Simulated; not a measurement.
Reactions of `O[Si](O)(O)[O][Ti]([Cl])([Cl])[Cl]`.

Gas-phase electronic energies from the program, PBE0-D4/def2-TZVP geometries. CCSD(T)/CBS adds triple-zeta CCSD(T) − MP2 to the extrapolated MP2 energy (def2 sets, frozen cores). This one scheme is used for every species. Functionals use def2-TZVPP. For Br, Se, Ti outer-core shells are correlated without core-valence functions, which leaves a few kJ/mol of doubt a bond. Scalar relativity is left out up to krypton. Each species was taken in one conformer, which may not be the lowest.

```json
{"reaction": "`O[Si](O)(O)[O][Ti]([Cl])([Cl])[Cl]` + H₂ → `O[SiH](O)O` + `[OH][Ti]([Cl])([Cl])[Cl]`", "CCSD(T)/CBS(def2) (kcal/mol)": "?"}
{"reaction": "`O[Si](O)(O)[O][Ti]([Cl])([Cl])[Cl]` + HCl → `[Cl][Ti]([Cl])([Cl])[Cl]` + `O[Si](O)(O)O`", "CCSD(T)/CBS(def2) (kcal/mol)": "?"}
{"reaction": "`O[Si](O)(O)[O][Ti]([Cl])([Cl])[Cl]` + NH₃ → `[NH2][Ti]([Cl])([Cl])[Cl]` + `O[Si](O)(O)O`", "CCSD(T)/CBS(def2) (kcal/mol)": "18.0"}
{"reaction": "`O[Si](O)(O)[O][Ti]([Cl])([Cl])[Cl]` + H₂S → `O[Si](O)(O)S` + `[OH][Ti]([Cl])([Cl])[Cl]`", "CCSD(T)/CBS(def2) (kcal/mol)": "19.9"}
{"reaction": "`O[Si](O)(O)[O][Ti]([Cl])([Cl])[Cl]` + `O[SiH2]F` → `O[Si](O)(O)O[SiH2]F` + `[OH][Ti]([Cl])([Cl])[Cl]`", "CCSD(T)/CBS(def2) (kcal/mol)": "2.6"}
{"reaction": "`O[Si](O)(O)[O][Ti]([Cl])([Cl])[Cl]` + `CC(C)N` → `CC(C)[NH][Ti]([Cl])([Cl])[Cl]` + `O[Si](O)(O)O`", "CCSD(T)/CBS(def2) (kcal/mol)": "?"}
{"reaction": "`O[Si](O)(O)[O][Ti]([Cl])([Cl])[Cl]` + HBr → `[Cl][Ti]([Cl])([Cl])[Br]` + `O[Si](O)(O)O`", "CCSD(T)/CBS(def2) (kcal/mol)": "0.4"}
{"reaction": "`O[Si](O)(O)[O][Ti]([Cl])([Cl])[Cl]` + `C[SeH]` → `O[Si](O)(O)[SeH]` + `C[O][Ti]([Cl])([Cl])[Cl]`", "CCSD(T)/CBS(def2) (kcal/mol)": "25.0"}
{"reaction": "`O[Si](O)(O)[O][Ti]([Cl])([Cl])[Cl]` + H–F → `[F][Ti]([Cl])([Cl])[Cl]` + `O[Si](O)(O)O`", "CCSD(T)/CBS(def2) (kcal/mol)": "0.2"}
{"reaction": "`O[Si](O)(O)[O][Ti]([Cl])([Cl])[Cl]` + H₂O → `O[Si](O)(O)O` + `[OH][Ti]([Cl])([Cl])[Cl]`", "CCSD(T)/CBS(def2) (kcal/mol)": "7.0"}
```

(1) Fill in the missing values. (An estimate is asked.)

Largest T1 diagnostic: 0.025, for `[Cl][Ti]([Cl])([Cl])[Cl]`.

Results:

(1) The calculation gave: `O[Si](O)(O)[O][Ti]([Cl])([Cl])[Cl]` + H₂ → `O[SiH](O)O` + `[OH][Ti]([Cl])([Cl])[Cl]`: +30.6 kcal/mol; `O[Si](O)(O)[O][Ti]([Cl])([Cl])[Cl]` + HCl → `[Cl][Ti]([Cl])([Cl])[Cl]` + `O[Si](O)(O)O`: +1.8 kcal/mol; `O[Si](O)(O)[O][Ti]([Cl])([Cl])[Cl]` + `CC(C)N` → `CC(C)[NH][Ti]([Cl])([Cl])[Cl]` + `O[Si](O)(O)O`: +11.5 kcal/mol.

Wall times of runs on species here (2 to 16 atoms): PBE0-D4/def2-TZVPP single point (23 runs), 0.05 to 20 s each on 2 to 8 threads, plus one NVIDIA H100 GPU for 3 of the runs; PBE0-D4/def2-TZVP relaxation (23 runs), 0.15 s to 3.9 min each on 2 to 8 threads, plus one NVIDIA H100 GPU for 3 of the runs; CCSD(T)/def2-TZVPP single point (23 runs), 0.1 s to 5.6 min each on 2 to 8 threads, plus one NVIDIA H100 GPU for 4 of the runs; PBE0-D4/def2-TZVP vibrational analysis (22 runs), 0.15 s to 4.6 min each on 2 to 8 threads, plus one NVIDIA H100 GPU for 2 of the runs. They ran on various AMD EPYC, Arm Neoverse and Intel Xeon processors (where recorded). Some hosts and some GPUs were shared with other jobs. The program was a development build.
